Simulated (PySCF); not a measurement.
Precursor series Zn N(CH3)2-Br. All species are isolated molecules in the gas phase. One relaxed conformer stands for each flexible species; it need not be the lowest.

Level of theory: TPSSh-D3(BJ)/def2-TZVP // TPSS-D3(BJ)/def2-SVP (PySCF). 

```json
[
 {"species": "0 of 2 N(CH3)2 replaced by Br ([Zn(N(CH3)2)2])", "charge on the central atom (meta-Löwdin) (e)": "1.12", "coordination number": "2", "HOMO–LUMO gap (eV)": "___"},
 {"species": "1 of 2 N(CH3)2 replaced by Br ([Zn(N(CH3)2)(Br)])", "charge on the central atom (meta-Löwdin) (e)": "1.14", "coordination number": "2", "HOMO–LUMO gap (eV)": "4.09"},
 {"species": "2 of 2 N(CH3)2 replaced by Br ([Zn(Br)2])", "charge on the central atom (meta-Löwdin) (e)": "___", "coordination number": "2", "HOMO–LUMO gap (eV)": "5.68"}
]
```

**Question.** What belongs in the gaps?

**Answer.** 
- 0 of 2 N(CH3)2 replaced by Br ([Zn(N(CH3)2)2]), HOMO–LUMO gap (eV): 4.47
- 2 of 2 N(CH3)2 replaced by Br ([Zn(Br)2]), charge on the central atom (meta-Löwdin) (e): 1.18
